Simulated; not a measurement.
Reactions of `C[Si]1([AlH2])BC1`.

Gas-phase electronic energies from the program, PBE0-D4/def2-TZVP geometries. CCSD(T)/CBS adds triple-zeta CCSD(T) − MP2 to the extrapolated MP2 energy (def2 sets, frozen cores). This one scheme is used for every species, atoms too. Double bonds are as drawn, so ΔE can hold a change between cis and trans. DFT in def2-TZVPP. B3LYP here is the variant with VWN-RPA as its local correlation; programs differ in this. Open shells (•) are unrestricted, without spin–orbit coupling. Spin–orbit coupling would lower the free atoms: a little for Al, B, C, Si. For Br outer-core shells are correlated without core-valence functions, so the limit isn't a true one: a few kJ/mol of doubt a bond, and 10 to 20 or more in all where bonds break to atoms. Scalar relativity is left out up to krypton. One conformer a species, not always the lowest.

```json
{"reaction": "`C[Si]1([AlH2])BC1` → `B/C=[CH]/[AlH][SiH3]`", "PBE-D4 (kJ/mol)": "42", "B3LYP-D4 (kJ/mol)": "-8", "PBE0-D4 (kJ/mol)": "32", "ωB97X-V (kJ/mol)": "3"}
{"reaction": "`C[Si]1([AlH2])BC1` → `[AlH2][C]1([SiH3])BC1`", "PBE-D4 (kJ/mol)": "26", "B3LYP-D4 (kJ/mol)": "-9", "PBE0-D4 (kJ/mol)": "11", "ωB97X-V (kJ/mol)": "-18"}
{"reaction": "`C[Si]1([AlH2])BC1` + HBr → `C[Si]1(Br)BC1` + `[AlH3]`", "PBE-D4 (kJ/mol)": "-45", "B3LYP-D4 (kJ/mol)": "-67", "PBE0-D4 (kJ/mol)": "-52", "ωB97X-V (kJ/mol)": "-67"}
{"reaction": "`C[Si]1([AlH2])BC1` → Al• + B• + 2 C• + 8 H• + Si•", "PBE-D4 (kJ/mol)": "4474", "B3LYP-D4 (kJ/mol)": "4406", "PBE0-D4 (kJ/mol)": "4433", "ωB97X-V (kJ/mol)": "4424"}
{"reaction": "`C[Si]1([AlH2])BC1` + `Cl[SiH2]Br` → `[AlH2][SiH2]Cl` + `C[Si]1(Br)BC1`", "PBE-D4 (kJ/mol)": "32", "B3LYP-D4 (kJ/mol)": "22", "PBE0-D4 (kJ/mol)": "31", "ωB97X-V (kJ/mol)": "24"}
{"reaction": "`C[Si]1([AlH2])BC1` → `[AlH2]/[CH]=C/B[SiH3]`", "PBE-D4 (kJ/mol)": "66", "B3LYP-D4 (kJ/mol)": "15", "PBE0-D4 (kJ/mol)": "58", "ωB97X-V (kJ/mol)": "26"}
```

**Question.** Give the CCSD(T)/CBS values in the same order. (Best estimate.)

**Answer.** The program gave: 1, -9, -68, 4396, 25, 26 kJ/mol.

Largest T1 diagnostic: 0.018, for Al•.

Wall times of runs on species here (2 to 13 atoms): PBE-D4/def2-TZVPP single point (9 runs), 0.4 to 6 s each on 2 to 4 threads; PBE0-D4/def2-TZVPP single point (9 runs), 0.35 to 7.5 s each on 2 to 4 threads; B3LYP-D4/def2-TZVPP single point (9 runs), 0.5 to 12 s each on 2 to 4 threads; PBE0-D4/def2-TZVP vibrational analysis (4 runs), 3.5 to 69 s each on 2 threads; PBE0-D4/def2-TZVP relaxation (9 runs), 1.1 to 87 s each on 2 to 4 threads; CCSD(T)/def2-TZVPP single point (9 runs), 0.85 s to 5.3 min each on 2 to 4 threads. They ran on various AMD EPYC and Arm Neoverse processors (where recorded). Some hosts were shared with other jobs. The program was a development build.
